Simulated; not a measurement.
The numbers below are computed, except where a source is named.
Q: All-electron atom: Fl I in [Rn] 5f14 6d10 7s2 7p1 6f1 (a chosen configuration; the ground configuration is not known). Level of theory: Dirac Kohn-Sham, PBE, spin-unpolarised, spherical densities, point nucleus; open shells fill j = l - 1/2 first (a radial shooting solver on a logarithmic mesh with Libxc functionals).

Spin-orbit splittings of the eigenvalues, e(l+1/2) - e(l-1/2), with zeta = 2 splitting/(2l+1) and mean radii in bohr:

shell  occ.  splitting (eV)  zeta (eV)  <r> j=l-1/2  <r> j=l+1/2
2p        6           12110       8072      0.02983      0.04370
3p        6            2940       1960      0.09506       0.1198
3d       10               ?          ?       0.1020       0.1086
4p        6           842.6      561.7       0.2167       0.2616
4d       10           131.9      52.77       0.2528       0.2644
4f       14           39.03      11.15       0.2435       0.2489
5p        6           244.2      162.8       0.4432       0.5304
5d       10           33.76      13.50       0.5586       0.5839
5f       14           7.357      2.102       0.6670       0.6828
6p        6           53.01      35.34       0.9389        1.168
6d       10           4.305      1.722        1.487        1.598
6f        1      0.00002394  6.839e-06        17.27        17.27
7p        1           4.819      3.213        2.595        3.531
7d        0         0.05863    0.02345        8.790        9.434

Estimate the 3d splitting.

A: 485.4 eV (zeta = 194.2 eV).

The calculation behind this took 0.32 s (wall time) on one thread (processor not recorded).
